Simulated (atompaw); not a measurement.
**Reading a pseudo-wave (americium)**

Columns: radius, all-electron u(r) and pseudo u(r) of the 6d shell (level -1.35 eV) of americium in the configuration [Xe] 4f14 5d10 5f7 6s2 6p6 6d0 7s2 7p0; LDA (PW92), scalar-relativistic, PAW (atompaw) scheme, atompaw 4.2.0.5.

```
r (bohr)  all-electron  pseudo
   0.115       -0.0703  0.0003
   0.231        0.1356  0.0021
   0.346        0.0702  0.0070
   0.462       -0.1000  0.0163
   0.577       -0.2060  0.0308
   0.692       -0.2192  0.0512
   0.808       -0.1641  0.0779
   0.923       -0.0739  0.1103
   1.038        0.0280  0.1479
   1.154        0.1285  0.1902
   1.269        0.2183  0.2350
   1.385        0.2960  0.2816
   1.500        0.3601  0.3276
   1.615        0.4118  0.3717
   1.731        0.4529  0.4128
   1.846        0.4841  0.4488
   1.962        0.5074  0.4794
   2.077        0.5238  0.5036
   2.192        0.5346  0.5215
   2.308        0.5409  0.5334
   2.423        0.5434  0.5397
   2.538        0.5429  0.5415
   2.654        0.5400  0.5396
   2.769        0.5352  0.5351
   2.885        0.5288  0.5288
   3.000        0.5212  0.5212
```

(1) How many radial nodes do the two functions have?

(2) Where does each function peak?

(3) Is the pseudo-wave norm-conserving?

## Answers

(1) The all-electron 6d function has n − l − 1 = 3; the pseudo-wave has 0, since the states of the same l below it are removed with the core.

(2) Outermost all-electron maximum near 2.42 bohr, pseudo maximum near 2.54 bohr (to the table’s step).

(3) No, it belongs to a PAW set: the norm inside the radius is not constrained, and the difference is carried by the augmentation charge.

The atompaw run behind this took 10 s (wall time) on one thread (processor not recorded).
